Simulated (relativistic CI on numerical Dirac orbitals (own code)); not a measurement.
Method of calculation: Dirac-Coulomb-Breit CI, KLI orbitals optimised for each configuration, QED by a radiative potential, unscaled Slater integrals (own radial code, finite nucleus).

The strongest absorption lines from the ground level of an ion, among the configurations computed and to levels below about 606 eV (vacuum wavelength in nm, gf): 2.0473 (1.8), 2.0492 (0.31), 2.0548 (0.12), 2.0628 (0.23), 2.0713 (0.082), 2.0728 (0.064), 2.0902 (0.068), 3.0538 (2.5).

**Question.** Which ion is it?
A. Rf XLVI
B. Cf XXXVIII
C. Cf XL
D. Cf XLII

**Answer.** C. Cf XL has 59 electrons and the ground level 4s²4p⁶4d¹⁰4f¹³ ²F°7/2; the strongest line goes to 4s²4p⁶4d⁹4f¹⁴ ²D5/2. The pattern of lines fixes the number of electrons, and along that sequence the line energies rise steadily with the charge (about as its square where n changes within one kind of shell, about linearly where n is kept but much faster in heavy ions where fine structure, which grows about as Z⁴, sets the gap, and irregularly where shells cross), which fixes Z. Configurations outside the model, such as inner-shell arrays, can give stronger lines. At this charge energies of transitions that change n are usually good to better than 1 %, and those within a shell (Δn = 0) to a few per cent.

LS names give the leading component of a level, which can be under half, so a name can repeat, a term be missing and a line seem to break the LS rules.

Cost: the calculation behind this took 3.6 s on one thread (processor not recorded).
